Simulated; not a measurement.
Forces on a displaced structure

C2H3NSi (SMILES [SiH3]N1C#C1), singlet, displaced at random from a GFN2-xTB minimum.

| atom | x (Å) | y (Å) | z (Å) |
| --- | --- | --- | --- |
| Si1 | -0.4398 | 0.7458 | -0.3702 |
| N2 | 0.3833 | -0.6852 | 0.3478 |
| C3 | 0.5020 | -2.0152 | 0.3367 |
| C4 | 1.2775 | -1.0833 | 1.1905 |
| H5 | -1.3706 | 0.2160 | -1.3268 |
| H6 | -1.0571 | 1.4279 | 0.7928 |
| H7 | 0.6261 | 1.5224 | -0.9423 |

Computed with an electronic-structure code (basis: def2-TZVPP); correlated methods freeze the cores.

CCSD(T) forces from the calculation:
| atom | Fx | Fy | Fz (eV/Å) |
| --- | --- | --- | --- |
| Si1 | 0.053 | -0.124 | 1.094 |
| N2 | -2.189 | 1.798 | -2.056 |
| C3 | -0.189 | -1.218 | -0.284 |
| C4 | 2.392 | -0.633 | 2.315 |
| H5 | -0.496 | -0.171 | -0.473 |
| H6 | -0.020 | -0.059 | -0.239 |
| H7 | 0.448 | 0.407 | -0.357 |

Root-mean-square difference of the force components from those of CCSD(T): PBE0-D4 0.350; wB97M-V 0.327; r2SCAN-D4 0.195; PBE-D4 0.114; BHLYP-D4 0.638; B97M-V 0.294 eV/Å.

T1 diagnostic: at most 0.014. These are differences at one structure, and CCSD(T) in triple zeta is itself an approximation.

For scale, one of the runs: CCSD(T)/def2-TZVPP forces, 177 basis functions (an equivalent command: `dft run in.yaml --threads 4`). Hardware: 4 CPU threads, shared host. Wall time 94 s; peak host memory 3.1 GiB.
